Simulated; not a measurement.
Spin states of LaCl3, started from a rough parent molecule geometry. Each multiplicity (1, 3) was relaxed separately from this start (or a copy with other small noise):

```xyz
4

La     0.0260    -0.0130     0.0058
Cl    -2.2015    -1.3287    -0.2901
Cl     0.1275     2.4786    -0.7747
Cl     2.0480    -1.1369     1.0590
```

Charge 0. Energies are electronic, without zero-point terms. Runs at multiplicity 5 are not shown (unconverged, doubtful or too high), so this orders the listed states alone. The multiplicity alone is fixed; the spatial state is the one that the search reached.

Q: Which multiplicity is lowest with PBE0/def2-TZVP with def2 ECPs (unrestricted), and by how much?

A: Singlet < triplet. The singlet lies lowest; the triplet follows 108.2 kcal/mol above it.

```
state    ΔE (kcal/mol)  <S²>  point group                      bonding                                                      Hessian
-------  -------------  ----  -----------  ---------------------------  -----------------------------------------------------------
singlet            0.0  0.00          D3h  same bonds, trigonal planar  not proven a minimum (small imaginary modes left: 20i cm⁻¹)
triplet          108.2  2.01          C2v  same bonds, trigonal planar                                                      minimum
```

- singlet: distances La1–Cl2 2.604 Å, La1–Cl3 2.604 Å, La1–Cl4 2.605 Å; angles at La1 120, 120, 120°.
- triplet: distances La1–Cl2 2.733 Å, La1–Cl3 2.656 Å, La1–Cl4 2.656 Å; angles at La1 116, 116, 127°.

Spin–orbit coupling is left out, which matters for heavy atoms.
